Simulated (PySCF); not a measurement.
**A computed series M(CH3)3**

Computed with PySCF 2.14.0, r2SCAN, def2-SVP on the ligands, density fitting, scalar-relativistic core potentials, no spin-orbit coupling, vacuum. Each member is relaxed from one template within its symmetry. Distances are means of the shortest metal–ligand contacts, charges and spins Mulliken's; removal energies are rigid, with the ligand's formal charge and no counterpoise, so too large; for an anion taken off a cation in vacuum most of it is the attraction of opposite charges, and multiply charged cations can part far more cheaply with an electron moved from ligand to metal. lcecp potentials hold a fixed number of 4f electrons in the core, out of states, spins and gaps.

```
metal      basis on the metal  point group  M–CH3 (Å)  charge on M (e)  dipole (D)  removal of one CH3 (eV)  unstable modes (below −25 cm⁻¹)
   La  lcecp-1-SVP with ECP46           C3      2.491             1.13        4.87                     8.94                        not given
   La     def2-SVP with ECP46           C3      2.499             1.08        4.90                     8.92                        not given
   Nd  lcecp-1-SVP with ECP49           C3      2.422             1.04        4.64                     9.17                        not given
   Dy  lcecp-1-SVP with ECP55          C3h      2.392             1.19        0.00                     9.47                        not given
   Yb  lcecp-1-SVP with ECP59           C3      2.321             1.04        4.15                     9.66                        not given
```

Q: What does the calculation give for Ce, lcecp-1-SVP with ECP47?

A: point group: C3, M–CH3 (Å): 2.474, charge on M (e): 1.13, dipole (D): 4.78, removal of one CH3 (eV): 9.00, unstable modes (below −25 cm⁻¹): not given.
```xyz
13

Ce    0.0000    0.0000   -0.9597
C     2.2700    0.0007    0.0238
H     3.0839    0.2048   -0.7020
H     2.3535    0.7796    0.8082
H     2.5178   -0.9637    0.5108
C    -1.1356    1.9655    0.0238
H    -1.7193    2.5684   -0.7020
H    -1.8519    1.6484    0.8082
H    -0.4244    2.6623    0.5108
C    -1.1343   -1.9662    0.0238
H    -1.3646   -2.7731   -0.7020
H    -0.5016   -2.4280    0.8082
H    -2.0935   -1.6987    0.5108
```

From La to Yb the M–CH3 distance shrinks by 0.17 Å, the lanthanide contraction, and the energy to remove one CH3 rises by 0.72 eV.

Moved off a saddle point of the template and relaxed again: La, La, Ce, Nd, Yb. One start shape was tried for each, so a minimum needn't be the lowest isomer.

Cost: 18 timed runs behind this (inputs of 13 atoms) needed 2.4 s to 4.1 min of wall time each (median 73 s), on 2 threads of various AMD EPYC, Arm Neoverse and Intel Xeon processors. The hosts were shared with other jobs.
